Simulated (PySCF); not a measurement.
Working out the ionisation energy of Rn

Rn [Rn] (1S) → Rn+ [Xe] 4f14 5d10 6s2 6p5 (2P). All numbers are calculated (PySCF 2.14, a scalar-relativistic core potential, in aug-cc-pVQZ-PP with ECP60MDF (7s7p5d3f2g, 92 functions)). Frozen: 5s2 5p6 5d10. Energies in hartree (1 hartree = 27.21139 eV):

```json
{"part": "UHF", "Rn (lower)": "-287.543497", "Rn+ (upper)": "-287.148509"}
{"part": "MP2 opposite-spin", "Rn (lower)": "-0.117036", "Rn+ (upper)": "-0.093673"}
{"part": "MP2 same-spin", "Rn (lower)": "-0.034051", "Rn+ (upper)": "-0.024684"}
```

Task: What does Hartree-Fock give?

Result: (-287.148509) − (-287.543497) = 0.394988 hartree = 10.748 eV.

Task: What do MP2 and SCS-MP2 (6/5 opposite-spin, 1/3 same-spin) give?

Result: The opposite-spin parts differ by 0.636 eV and the same-spin parts by 0.255 eV. MP2: 10.748 + (0.636) + (0.255) = 11.639 eV. SCS-MP2: 10.748 + 1.2 × (0.636) + (0.255)/3 = 11.596 eV.

Reference: 10.748 eV (measured; NIST Atomic Spectra Database, ionization energies), between the lowest levels; spin-orbit coupling is absent from the calculation.

What remains against the reference includes basis incompleteness, the frozen core and correlation beyond second order.
